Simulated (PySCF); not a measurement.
**Computed structure and properties of [Hf(ox)]2+**

System: [Hf(ox)]2+ (singlet); start: template (C2v). Method: PySCF 2.14.0, RKS PBE0, Hf def2-SVP with ECP60, O def2-SVP, C def2-SVP; non-relativistic Hamiltonian with scalar-relativistic core potentials where named; density fitting; no spin-orbit coupling.

Input of the relaxation:

```python
mol = gto.M(atom='''
Hf     0.00000     0.00000    -0.93886
O      1.33000    -0.00000     0.78844
O     -1.33000     0.00000     0.78844
C      0.78000    -0.00000     1.93844
C     -0.78000     0.00000     1.93844
O      1.35000    -0.00000     3.03844
O     -1.35000     0.00000     3.03844''',
    basis={'Hf': 'def2-SVP', 'O': 'def2-SVP', 'C': 'def2-SVP'},
    ecp={'Hf': 'def2-SVP'},
    charge=2, spin=0)
mf = dft.RKS(mol, xc='PBE0')
mf.grids.atom_grid = (50, 194)
mf = mf.density_fit()  # fitting sets: Hf def2-universal-JKFIT, O def2-universal-JKFIT, C def2-universal-JKFIT
mf.conv_tol = 1e-08; mf.max_cycle = 55
mf.kernel(dm0)  # dm0: converged density of the start geometry
# quasi-Newton relaxation in Cartesian coordinates to a largest gradient under 0.00045 Eh/bohr, steps kept in the point group
```

Run from Python with OMP_NUM_THREADS=2; the lines above give its settings. Where DIIS fails, smearing, a level shift and second-order steps follow.
It took 35 s on 2 threads of Arm Neoverse V2, with other jobs on the host, from the converged density of the start.

Course of the relaxation:

| step | energy above end (eV) | largest force component within the symmetry (eV/Å) |
| --- | --- | --- |
| 0 | 3.4947 | 7.969 |
| 1 | 1.2371 | 6.203 |
| 2 | 0.3295 | 5.274 |
| 3 | 0.0695 | 1.508 |
| 4 | 0.0102 | 0.311 |
| 5 | 0.0011 | 0.215 |
| 6 | 0.0002 | 0.075 |
| 7 | 0.0000 | 0.016 |
| 8 | 0.0000 | 0.008 |

Relaxed geometry (C2v):

```xyz
7

Hf    0.0000    0.0000   -0.7337
O     1.2133    0.0000    0.6448
O    -1.2133    0.0000    0.6448
C     0.7826    0.0000    2.0606
C    -0.7826    0.0000    2.0606
O     1.5039    0.0000    2.9574
O    -1.5039    0.0000    2.9574
```

| contact | Å |
| --- | --- |
| Hf1–O2 (ox) | 1.836 |

On the finer grid (75, 302):

- HOMO: -19.10 eV
- LUMO: -15.21 eV
- Dipole about the centre of mass: 5.91 D
- Set of Mulliken populations of Hf1 outside the core potential: s 2.19, p 6.09, d 1.74, f 0.14
- D3(BJ) dispersion energy (not in the energies): -0.171 eV

| atom | Mulliken (e) | Löwdin (e) | spin (e) |
| --- | --- | --- | --- |
| Hf1 | 1.85 | 1.39 | 0.00 |
| O2 | -0.35 | -0.03 | 0.00 |
| O3 | -0.35 | -0.03 | 0.00 |
| C4 | 0.32 | 0.17 | 0.00 |
| C5 | 0.32 | 0.17 | 0.00 |
| O6 | 0.10 | 0.16 | 0.00 |
| O7 | 0.10 | 0.16 | 0.00 |

On the grid (50, 194), as all that follows. Harmonic modes: a minimum; lowest 96 cm⁻¹ (negative: unstable), highest 2098 cm⁻¹, zero-point energy 0.689 eV.

Rigid scan of ox along the line from its metal:

distance to the donors' midpoint (Å), energy (eV) and a bar:
```
     1.08      2.996 ###########################
     1.18      1.230 ###########
     1.28      0.283 ###
     1.38      0.000 
     1.48      0.233 ##
     1.58      0.843 ########
     1.68      1.709 ################
     1.83      3.272 ##############################
```

One start shape was tried, so this needn't be the lowest isomer.
